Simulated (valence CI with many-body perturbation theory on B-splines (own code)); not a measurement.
Values are calculated unless marked as measured or tabulated.
Basis-set convergence for Es28+

Method: relativistic CI+MBPT: three valence electrons over a frozen Dirac-Fock core [Xe] 4f14, a basis of 7 s, 7 p, 8 d, 6 f, 4 g, 1 h functions for each j, with the one-electron correlation potential Σ1, the two-electron term Σ2, the three-electron term Σ3, Breit, model QED; selected CI, second order for the rest, scaled by the run's own slope (own B-spline code, finite nucleus).

The last digits are not significant, and no measured levels were compared; by estimate large intervals hold to a few tenths of a per cent, small ones and those within an open d or f shell to about a per cent. Only levels of the ground parity were solved; by the run's estimate the other parity begins above the list, which can be wrong where configurations are misplaced.

The reference run has the lowest level (5d3/2^3) J=3/2 and an ionisation energy of 825.676 eV. Its largest variational space holds 4759 state functions.

Levels are named by their leading jj configuration (3d3/2^4 stands for four electrons in 3d with j = 3/2), which in mixed levels can hold well under half, so a name can repeat and another be missing. Letters in brackets count levels of one name in rising energy.

Changed runs:
A. basis 6 s, 6 p, 5 d, 5 f, 1 g
B. basis 5 s, 5 p, 4 d, 4 f

Excitation energies of the reference run in cm⁻¹, and shifts in cm⁻¹:

```
                    Level  Reference       A       B
(5d3/2^2 5d5/2) J=5/2 [a]     126963    -175    -535
    (5d3/2^2 5d5/2) J=3/2     138501    -124     -98
    (5d3/2^2 5d5/2) J=7/2     148683     -38    +164
    (5d3/2^2 5d5/2) J=9/2     149478    +1.1    +370
    (5d3/2^2 5d5/2) J=1/2     149595     -73    +200
(5d3/2^2 5d5/2) J=5/2 [b]     195603     +96    +861
(5d3/2 5d5/2^2) J=7/2 [a]     272926    -159    -361
    (5d3/2 5d5/2^2) J=9/2     283320    -125     -89
(5d3/2 5d5/2^2) J=3/2 [a]     291483     -76     -24
    (5d3/2 5d5/2^2) J=1/2     297399     -38    +391
(5d3/2 5d5/2^2) J=5/2 [a]     299605     -78    +234
   (5d3/2 5d5/2^2) J=11/2     303182    +4.3    +660
   Ionisation energy (eV)    825.676  -0.047  -0.124
```

Run times: 3 timed runs behind this needed 51 to 60 s of wall time each, on one thread of Arm Neoverse V1. The hosts were shared with other jobs.
